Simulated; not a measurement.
The lowest singlet and triplet of C5H5 (SMILES C1=C[CH+]C=C1); geometries from B3LYP-D3(BJ)/def2-TZVP, each state relaxed from the structure named, with no frequency check.
Singlet (charge 1, multiplicity 1):
```xyz
10

C     -0.573    -1.056     0.195
C     -1.240     0.071    -0.098
C     -0.241     1.103    -0.259
C      1.095     0.591    -0.057
C      0.960    -0.715     0.221
H     -0.973    -2.042     0.385
H     -2.303     0.212    -0.200
H     -0.467     2.137    -0.502
H      2.001     1.171    -0.125
H      1.734    -1.439     0.433
```

A positive gap puts the triplet lower; no zero-point energy. R- takes a restricted singlet. The triplet is unrestricted in single-reference levels. Active spaces average the two states.

Frozen-core correlation.

Run with an electronic-structure code.

| level | gap E(singlet) − E(triplet), vertical, at the singlet's geometry (eV) |
|---|---|
| R-r2SCAN/def2-TZVPP | 0.068 |
| R-wB97X-V/def2-TZVPP | -0.302 |
| R-B2PLYP/def2-TZVPP | -0.239 |
| R-SCS-MP2/cc-pVTZ | -0.413 |
| R-CCSD/cc-pVDZ | -0.325 |
| R-CCSD/cc-pVTZ | -0.322 |
| SA-CASSCF(4,5)/cc-pVDZ | ___ |
| SC-NEVPT2 on SA-CASSCF(4,5)/cc-pVDZ | ___ |
| FIC-MRCISD+Q on SA-CASSCF(4,5)/cc-pVDZ | -0.419 |

Q: Complete the blanks.

A: 
- SA-CASSCF(4,5)/cc-pVDZ, gap E(singlet) − E(triplet), vertical, at the singlet's geometry (eV): -0.482
- SC-NEVPT2 on SA-CASSCF(4,5)/cc-pVDZ, gap E(singlet) − E(triplet), vertical, at the singlet's geometry (eV): -0.351

Doubts at one or more of the structures used: a restricted determinant that unrestricted orbitals would lower (R-r2SCAN/def2-TZVPP, R-wB97X-V/def2-TZVPP, R-B2PLYP/def2-TZVPP, R-SCS-MP2/cc-pVTZ, R-CCSD/cc-pVDZ, R-CCSD/cc-pVTZ).
